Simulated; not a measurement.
Consider the ligand exchange at a Ga–O bond: `[NH2][GaH][OH]` + `CC(O)F` → `CC(F)[O][GaH][NH2]` + H₂O.

Program: an electronic-structure code. Geometries: PBE0-D4/def2-TZVP. ΔE: electronic, gas phase. CCSD(T)/CBS is the MP2 limit (def2-TZVPP, def2-QZVPP) plus CCSD(T) − MP2 in def2-TZVPP, frozen cores. This one scheme is used for every species. DFT in def2-TZVPP. B3LYP here is the variant with VWN-RPA as its local correlation; programs differ in this. For Ga outer-core shells are correlated without core-valence functions, which leaves a few kJ/mol of doubt a bond. Scalar relativity is left out up to krypton. Each species was taken in one conformer, which may not be the lowest.

Is it downhill or uphill in electronic energy at CCSD(T)/CBS, and by how much? (An estimate is asked.)

The program gave: Downhill: ΔE = -0.08 eV.

What do these levels give: BLYP-D4, B3LYP-D4, r2SCAN0-D4, PBE0, B3LYP, LC-ωPBE, CCSD(T)/def2-SVP, MP2/def2-TZVPP, SCS-MP2/def2-QZVPP, HF/CBS(def2), MP2/CBS(def2), CCSD/CBS(def2)? (An estimate is asked.)

Computed: BLYP-D4 -0.08, B3LYP-D4 -0.08, r2SCAN0-D4 -0.06, PBE0 0.00, B3LYP 0.01, LC-ωPBE 0.00, CCSD(T)/def2-SVP -0.09, MP2/def2-TZVPP -0.08, SCS-MP2/def2-QZVPP -0.06, HF/CBS(def2) 0.00, MP2/CBS(def2) -0.08, CCSD/CBS(def2) -0.07 eV.

Largest T1 diagnostic among the species: 0.014.

From BLYP to BHLYP (50 % exact exchange), in def2-TZVPP and without D4, ΔE moves by −0.04 eV. In def2-TZVPP, CCSD(T) changes the Hartree–Fock value by −0.08 eV (the triples alone add −0.01 eV) and MP2 changes it by −0.08 eV.

Wall times of runs on species here (3 to 13 atoms): CCSD(T)/def2-QZVPP single point, 1.4 s on 2 threads; PBE0-D4/def2-TZVP vibrational analysis (4 runs), 0.8 s to 3.9 min each on 2 threads, plus one NVIDIA H100 GPU for one of the runs. They ran on AMD EPYC 7R13 or Intel Xeon at 2.5 GHz (where recorded). Some hosts and some GPUs were shared, so the times are rough. The program was a development build.
